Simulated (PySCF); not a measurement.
**Multinuclear NMR of C7H9NOSi**

Bonds (- single, = double, # triple, : aromatic): C1-C2, C2-Si3, Si3-C4, C4=C5, C5-C6, C6#C7, C7-C8, C8-N9, C8=O10, C5-C2. C1 carries H11, H12, H13; C2 carries H14; Si3 carries H15, H16; C4 carries H17; N9 carries H18, H19. Stereochemistry as in C[C@H]1[SiH2]C=C1C#CC(N)=O. H15 is cis to C1 on the ring; H19 is cis to the C=O or C=S heteroatom; H16 is trans to C1 on the ring; H18 is trans to the C=O or C=S heteroatom.

All values are calculated (PySCF 2.14): GIAO PBE0/pcSseg-1 shieldings, coordinates at the GFN2-xTB level. In vacuum, fast rotation and ring inversion assumed for equivalent nuclei, relativity neglected, one computed conformer.

Task: What are the ²⁹Si shifts?

Result: 
```tsv
atoms	environment	σ (ppm)	δ (ppm)
Si3	silicon bonded to 2 C, 2 H, in a 4-membered ring	388.3	-39.2
```

Shieldings were converted by a linear fit to measured shifts: ²⁹Si (scatter 8.9 ppm rms, 25.8 ppm with the 6 outliers that the fit left out vs TMS, solution or neat liquid). Occasional misses reach two or three times the rms, and more in compound classes unlike the fitted ones.

On a 400 MHz spectrometer ²⁹Si resonates near 79.5 MHz, so 1 ppm is 79.5 Hz.

Task: Where does ¹⁵N resonate?

Result: 
```
atoms          environment  σ (ppm)  δ (ppm)
   N9  amide-type nitrogen    143.7   -280.5
```

Shieldings were converted by a linear fit to measured shifts: ¹⁵N (scatter 6.3 ppm rms vs CH3NO2, solution or neat liquid). A few per cent of atoms miss by over 2 rms, more outside the fitted compound classes.

On a 600 MHz spectrometer ¹⁵N resonates near 60.8 MHz, so 1 ppm is 60.8 Hz.

Task: What are the ¹⁷O shifts?

Result: 
```json
{"atoms": "O10", "environment": "amide-type carbonyl oxygen", "σ (ppm)": "-109.9", "δ (ppm)": "366.8"}
```

Shieldings were converted by a linear fit to measured shifts: ¹⁷O (scatter 10.7 ppm rms, 12.2 ppm with the 3 outliers that the fit left out vs liquid water, solution or neat liquid). A few per cent of atoms miss by over 2 rms, more outside the fitted compound classes.

On a 300 MHz spectrometer ¹⁷O resonates near 40.7 MHz, so 1 ppm is 40.7 Hz.

Hydrogen bonding in solution shields acid and N–H amide carbonyl oxygens by tens of ppm.

Timing: the PBE0/pcSseg-1 NMR shielding run behind this (19 atoms in its input) took 75 s on one thread of Arm Neoverse N1, with a peak memory of 1 GiB. The host was shared with other jobs.
